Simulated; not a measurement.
Values are calculated unless marked as measured or tabulated.
All-electron atom: Tm in [Xe] 4f13 6s1.5 5d0.5 (fractional occupations, a model configuration).

Code: a radial shooting solver on a logarithmic mesh with Libxc functionals. Model: scalar-relativistic Kohn-Sham, SCAN, spin-polarised, spherical densities, finite nucleus; open shells are filled with parallel spins first (spin-orbit coupling, left out, can overturn this in heavy ions); meta-GGA in the generalised Kohn-Sham scheme; Fermi nuclear charge, rms radius 5.2256 fm.

Energy parts (hartree):
total: -13567.9859
kinetic: 14745.2245
electron-nucleus: -33346.8584
Hartree: 5319.9818
exchange-correlation: -286.3337

Orbitals (lengths in bohr, moments of r in powers of bohr; <r^-3> diverges for s and p1/2; r(90%) holds 90 % of the orbital's charge):
| orbital | occ. | eigenvalue (hartree) | <r^-3> | <r^4> | <r^2> | r(90%) |
|---|---|---|---|---|---|---|
| 1s up | 1 | -2181.333 | - | 8.088e-07 | 0.0005486 | 0.0363 |
| 1s down | 1 | -2181.333 | - | 8.088e-07 | 0.0005486 | 0.0363 |
| 2s up | 1 | -368.9019 | - | 0.0001248 | 0.008509 | 0.131 |
| 2s down | 1 | -368.9007 | - | 0.0001248 | 0.008508 | 0.131 |
| 2p up | 3 | -325.5722 | 15130 | 0.00009551 | 0.006945 | 0.123 |
| 2p down | 3 | -325.5713 | 15140 | 0.00009550 | 0.006945 | 0.123 |
| 3s up | 1 | -83.29533 | - | 0.004674 | 0.05566 | 0.324 |
| 3s down | 1 | -83.27639 | - | 0.004671 | 0.05564 | 0.323 |
| 3p up | 3 | -70.08476 | 3286 | 0.004964 | 0.05619 | 0.329 |
| 3p down | 3 | -70.06502 | 3287 | 0.004961 | 0.05617 | 0.329 |
| 3d up | 5 | -53.76822 | 432.6 | 0.003902 | 0.04693 | 0.311 |
| 3d down | 5 | -53.75200 | 432.8 | 0.003898 | 0.04690 | 0.311 |
| 4s up | 1 | -16.58736 | - | 0.1135 | 0.2795 | 0.714 |
| 4s down | 1 | -16.54593 | - | 0.1137 | 0.2796 | 0.714 |
| 4p up | 3 | -12.22566 | 739.5 | 0.1506 | 0.3172 | 0.768 |
| 4p down | 3 | -12.18505 | 738.8 | 0.1510 | 0.3174 | 0.768 |
| 4d up | 5 | -6.41948 | 82.28 | 0.2352 | 0.3793 | 0.860 |
| 4d down | 5 | -6.37918 | 82.14 | 0.2363 | 0.3799 | 0.861 |
| 4f up | 7 | -0.11988 | 11.43 | 3.711 | 0.9186 | 1.41 |
| 4f down | 6 | -0.08229 | 11.34 | 3.696 | 0.9304 | 1.43 |
| 5s up | 1 | -1.98100 | - | 4.416 | 1.706 | 1.78 |
| 5s down | 1 | -1.97042 | - | 4.402 | 1.707 | 1.78 |
| 5p up | 3 | -0.99374 | 88.51 | 10.28 | 2.511 | 2.20 |
| 5p down | 3 | -0.98100 | 88.90 | 9.974 | 2.486 | 2.19 |
| 5d up | 0.5 | -0.03060 | 1.739 | 934.6 | 18.75 | 6.58 |
| 6s up | 1 | -0.15583 | - | 504.4 | 17.70 | 5.88 |
| 6s down | 0.5 | -0.12814 | - | 624.9 | 19.53 | 6.20 |

The highest occupied level is 5d up at -0.833 eV. The electron density at the nucleus is 1.002e+06 e/bohr^3 (large components only).

Cost: the calculation behind this took 1.2 s on one thread of Arm Neoverse V1. The host was shared with other jobs.
